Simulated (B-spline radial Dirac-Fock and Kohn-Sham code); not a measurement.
Calculated with a B-spline atomic structure program, using Dirac-Fock (average of configuration) total-energy differences with a finite nucleus, the Breit interaction including its frequency dependence, and self-energy and vacuum-polarisation corrections. No correlation.

**Question.** An atom or ion in its tabulated ground configuration has these computed binding energies (the last is its least bound level). Which is it?

| level | binding energy (eV) |
| --- | --- |
| L2 | 258.2 |
| L3 | 257.0 |
| M1 | 87.57 |

**Answer.** S⁵⁺: Z = 16 with 11 electrons, [Ne] 3s1.

**Question.** Identify the element and charge state from the binding energies below (tabulated ground configuration; the least bound level is included).

```csv
level,binding energy (eV)
L1,14930.7
L3,12364.5
M1,3650.3
M2,3364.9
M5,2376.5
N2,766.4
"O4,5",79.61
```

**Answer.** Hg⁵⁺: Z = 80 with 75 electrons, [Xe] 4f14 5d7.

**Question.** Identify the element and charge state from the binding energies below (tabulated ground configuration; the least bound level is included).

```csv
level,binding energy (eV)
K,106244.6
M2,6758.7
M3,6041.2
M4,5518.7
M5,5371.7
N3,2818.0
"N4,5",2564.2
```

**Answer.** Ra⁴⁷⁺: Z = 88 with 41 electrons, [Kr] 4d5. The hydrogen-like estimate √(E/Ry) = 88.4 for the K level lies 0.4 above Z (screening lowers it, relativity raises it); the outermost level, at 2564.2 eV, fixes the charge.

**Question.** An atom or ion in its tabulated ground configuration has these computed binding energies (the last is its least bound level). Which is it?

```tsv
level	binding energy (eV)
2p3/2	16811.3
3p3/2	4262.1
3d3/2	3691.7
3d5/2	3524.6
4p1/2	1310.1
5p1/2	327.2
6p	88.90
```

**Answer.** Pa⁶⁺: Z = 91 with 85 electrons, [Xe] 4f14 5d10 6s2 6p5.

**Question.** Identify the element and charge state from the binding energies below (tabulated ground configuration; the least bound level is included).

```
level  binding energy (eV)
   L1               7897.7
   L2               7489.6
   M1               2311.5
   M3               2031.8
   N1                963.4
   N2                887.8
   N3                858.7
```

**Answer.** Nd²⁴⁺: Z = 60 with 36 electrons, [Ar] 3d10 4s2 4p6.
